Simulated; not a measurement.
Species: Fe, charge 1, quartet.

Property: sextet-quartet gap (Fe+ (sextet) against Fe+ (quartet), E(sextet) - E(quartet)), in eV. UHF or UKS for unpaired electrons; spin-orbit terms are left out. The -DK rows use spin-free X2C, correlate 3s3p of the metal (1s2s2p frozen) and give its partners the cc-pVXZ-DK valence sets. CBS(X,Y): correlation extrapolated as X^-3, Hartree-Fock from the larger set. A bracket is a step between two methods taken in the basis named. Functionals run without relativity, which enters their differences from the coupled-cluster rows. Open-shell metal atoms are single determinants of the lowest configuration found, not pure terms.

CCSD(T)/CBS(cc-pwCVTZ-DK,cc-pwCVQZ-DK) + [CCSDT(Q) - CCSD(T)]/cc-pwCVTZ-DK gives -0.30 eV.

Task: What does PBE/def2-TZVPD give here, and how do the other levels compare?

Result: PBE gives 0.26 eV, 0.56 eV above it. Differences of the others: r2SCAN/def2-TZVPD 0.24; PBE0/def2-TZVPD 0.28; wB97M-V/def2-TZVPD 0.76; CCSD(T)/CBS(cc-pwCVTZ-DK,cc-pwCVQZ-DK) 0.00 eV.
